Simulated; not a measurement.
`C=CCC=O` + H₂Se → `O=C[SeH]` + `C=CC`  (substitution at a C–C bond)

Computed with an electronic-structure code on PBE0-D4/def2-TZVP structures; ΔE is electronic, products minus reactants. CCSD(T)/CBS is the MP2 limit (def2-TZVPP, def2-QZVPP) plus CCSD(T) − MP2 in def2-TZVPP, frozen cores. DFT in def2-TZVPP. For Se outer-core shells are correlated without core-valence functions, which leaves a few kJ/mol of doubt a bond. Scalar relativity is left out up to krypton. Each species was taken in one conformer, which may not be the lowest.

```tsv
level	ΔE (kJ/mol)
B97M-V	-16.1
BHLYP-D4	-6.0
```

Question: What does CCSD(T)/CBS give? (Estimate.)

Answer: the program gave: -8.2 kJ/mol. The listed levels differ from it by -7.9, 2.2 kJ/mol.

Largest T1 diagnostic among the species: 0.015.

Leaving LDA and LC-ωPBE aside and taking each functional with its dispersion term where it has one, the values, not all of them listed here, spread over 22.5 kJ/mol, from BLYP-D4 to ωB97X-V. LDA lies +9.8 kJ/mol from PBE without D4. In def2-TZVPP, CCSD(T) changes the Hartree–Fock value by −13.4 kJ/mol (the triples alone add −4.4 kJ/mol) and MP2 changes it by −17.6 kJ/mol. At CCSD(T), def2-SVP lies +15.9 kJ/mol from the extrapolated value and def2-TZVPP +0.2 kJ/mol.

CCSD(T)/CBS has its own doubt, a few kJ/mol and more with outer-core shells, so smaller differences from it don't rank the levels.

Wall-clock times of runs on species here (3 to 11 atoms): BLYP-D4/def2-TZVPP single point (4 runs), 0.5 to 1.9 s each; PBE0-D4/def2-TZVP vibrational analysis (4 runs), 4.5 to 69 s each. They ran on 2 to 4 threads of various AMD EPYC, Arm Neoverse and Intel Xeon processors (where recorded). Some hosts were shared with other jobs. The program was a development build.
